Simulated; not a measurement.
Species: the einsteinium ion Es2+. Configuration: [Rn] 5f11.

Method: scalar-relativistic Kohn-Sham, RPBE, spin-polarised, spherical densities, finite nucleus; open shells are filled with parallel spins first (spin-orbit coupling, left out, can overturn this in heavy ions); Fermi nuclear charge, rms radius 5.85 fm (estimated from 0.836 A^(1/3) + 0.57 fm); computed with a radial shooting solver on a logarithmic mesh with Libxc functionals.

Energy parts (hartree):
| part | energy |
|---|---|
| total | -33794.7451 |
| kinetic | 41068.1734 |
| electron-nucleus | -86722.4008 |
| Hartree | 12400.1699 |
| exchange-correlation | -540.6877 |

Orbitals (lengths in bohr, moments of r in powers of bohr; r(90%) holds 90 % of the orbital's charge):
1s down: occ. 1; eigenvalue (hartree) -5108.357; <r^2> 0.0002113; r(90%) 0.0228; <r^4> 1.312e-07
1s up: occ. 1; eigenvalue (hartree) -5108.357; <r^2> 0.0002113; r(90%) 0.0228; <r^4> 1.312e-07
2s up: occ. 1; eigenvalue (hartree) -983.5338; <r^2> 0.003125; r(90%) 0.0802; <r^4> 0.00001728
2s down: occ. 1; eigenvalue (hartree) -983.5333; <r^2> 0.003125; r(90%) 0.0802; <r^4> 0.00001728
2p up: occ. 3; eigenvalue (hartree) -794.3974; <r^2> 0.002917; r(90%) 0.0799; <r^4> 0.00001707
2p down: occ. 3; eigenvalue (hartree) -794.3969; <r^2> 0.002917; r(90%) 0.0799; <r^4> 0.00001707
3s up: occ. 1; eigenvalue (hartree) -254.4185; <r^2> 0.02005; r(90%) 0.194; <r^4> 0.0006076
3s down: occ. 1; eigenvalue (hartree) -254.4037; <r^2> 0.02005; r(90%) 0.194; <r^4> 0.0006076
3p up: occ. 3; eigenvalue (hartree) -202.7844; <r^2> 0.02219; r(90%) 0.207; <r^4> 0.0007703
3p down: occ. 3; eigenvalue (hartree) -202.7686; <r^2> 0.02219; r(90%) 0.207; <r^4> 0.0007702
3d up: occ. 5; eigenvalue (hartree) -162.9086; <r^2> 0.01861; r(90%) 0.195; <r^4> 0.0006015
3d down: occ. 5; eigenvalue (hartree) -162.8962; <r^2> 0.01860; r(90%) 0.195; <r^4> 0.0006014
4s up: occ. 1; eigenvalue (hartree) -67.86533; <r^2> 0.09105; r(90%) 0.406; <r^4> 0.01182
4s down: occ. 1; eigenvalue (hartree) -67.85613; <r^2> 0.09106; r(90%) 0.406; <r^4> 0.01182
4p up: occ. 3; eigenvalue (hartree) -51.04624; <r^2> 0.1085; r(90%) 0.446; <r^4> 0.01709
4p down: occ. 3; eigenvalue (hartree) -51.03881; <r^2> 0.1085; r(90%) 0.446; <r^4> 0.01708
4d up: occ. 5; eigenvalue (hartree) -35.85660; <r^2> 0.1174; r(90%) 0.471; <r^4> 0.02103
4d down: occ. 5; eigenvalue (hartree) -35.84820; <r^2> 0.1174; r(90%) 0.471; <r^4> 0.02102
4f up: occ. 7; eigenvalue (hartree) -20.39913; <r^2> 0.1117; r(90%) 0.476; <r^4> 0.02164
4f down: occ. 7; eigenvalue (hartree) -20.38522; <r^2> 0.1116; r(90%) 0.476; <r^4> 0.02161
5s up: occ. 1; eigenvalue (hartree) -15.91911; <r^2> 0.3738; r(90%) 0.815; <r^4> 0.1950
5s down: occ. 1; eigenvalue (hartree) -15.87502; <r^2> 0.3731; r(90%) 0.814; <r^4> 0.1942
5p up: occ. 3; eigenvalue (hartree) -10.55472; <r^2> 0.4820; r(90%) 0.930; <r^4> 0.3302
5p down: occ. 3; eigenvalue (hartree) -10.49812; <r^2> 0.4809; r(90%) 0.929; <r^4> 0.3289
5d up: occ. 5; eigenvalue (hartree) -5.39189; <r^2> 0.6531; r(90%) 1.10; <r^4> 0.6416
5d down: occ. 5; eigenvalue (hartree) -5.32571; <r^2> 0.6520; r(90%) 1.10; <r^4> 0.6405
6s up: occ. 1; eigenvalue (hartree) -2.68888; <r^2> 1.817; r(90%) 1.81; <r^4> 4.761
6s down: occ. 1; eigenvalue (hartree) -2.63037; <r^2> 1.834; r(90%) 1.82; <r^4> 4.867
6p up: occ. 3; eigenvalue (hartree) -1.45148; <r^2> 2.930; r(90%) 2.34; <r^4> 13.00
6p down: occ. 3; eigenvalue (hartree) -1.41080; <r^2> 2.986; r(90%) 2.36; <r^4> 13.56
5f up: occ. 7; eigenvalue (hartree) -0.72591; <r^2> 1.589; r(90%) 1.83; <r^4> 5.660
5f down: occ. 4; eigenvalue (hartree) -0.66284; <r^2> 1.660; r(90%) 1.88; <r^4> 6.447
7s up: occ. 0; eigenvalue (hartree) -0.57681; <r^2> 11.91; r(90%) 4.66; <r^4> 203.5
7s down: occ. 0; eigenvalue (hartree) -0.56809; <r^2> 12.13; r(90%) 4.70; <r^4> 211.0
6d up: occ. 0; eigenvalue (hartree) -0.48608; <r^2> 8.260; r(90%) 4.08; <r^4> 115.6
6d down: occ. 0; eigenvalue (hartree) -0.47122; <r^2> 8.618; r(90%) 4.17; <r^4> 125.9

The highest occupied level is 5f down at -18.037 eV. For comparison, the ionisation energy in NIST's Atomic Spectra Database is 22.7 eV (semi-empirical). In exact Kohn-Sham theory the highest level is minus the ionisation energy, but local and semilocal functionals leave it too shallow, through self-interaction and a potential that decays too fast; potentials with the right tail come closer. Spin moment in Bohr magnetons: 3. Summed over all electrons, <r^2> = 53.28 bohr^2, which gives a Langevin (diamagnetic) susceptibility term of -42.2 x 10^-6 cm^3/mol. The electron density at the nucleus is 1.257e+07 e/bohr^3 (large components only). The density falls to 0.001 e/bohr^3 at r = 3.54 bohr. The spin density at the nucleus is -8.49 e/bohr^3 (1s 0.02, 2s -1.85, 3s -14.42, 4s 13.87, 5s -46.78, 6s 40.68).

The calculation behind this took 0.34 s on one thread (processor not recorded).
